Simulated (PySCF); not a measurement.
H3BeFGe (SMILES [F][Be][GeH3]), singlet, at a GFN2-xTB geometry (such geometries of metal compounds can be far from the true shape).

Here is a job for PySCF.
```python
from pyscf import gto, scf, dft, tdscf

mol = gto.M(
    atom='''
Be   -0.347482    0.970564   -0.871856
F    -0.649889    1.964553   -1.762820
Ge    0.190140   -0.571774    0.513097
H     1.048231   -1.699107    0.021733
H     0.986578   -0.190926    1.725236
H    -0.880355   -1.376423    1.186742
''',
    basis='6-31g',
    charge=0,
    spin=0,
    verbose=4,
)

mf = dft.RKS(mol)
mf.xc = 'lc_wpbe'
mf.kernel()
td = mf.TDA()
td.nstates = 5
td.kernel(x0=td.get_init_guess(mf, 13), nstates=5)
td.analyze()
```

Problem. What total energy does LC-WPBE/6-31G, TDA in PySCF give?

Solution. -2192.7257 Eh

Problem. Predict the HOMO energy from LC-WPBE/6-31G, TDA.

Solution. -11.57 eV

Problem. Roughly what does it cost on one core?

Solution. around 40 core-seconds (rough).
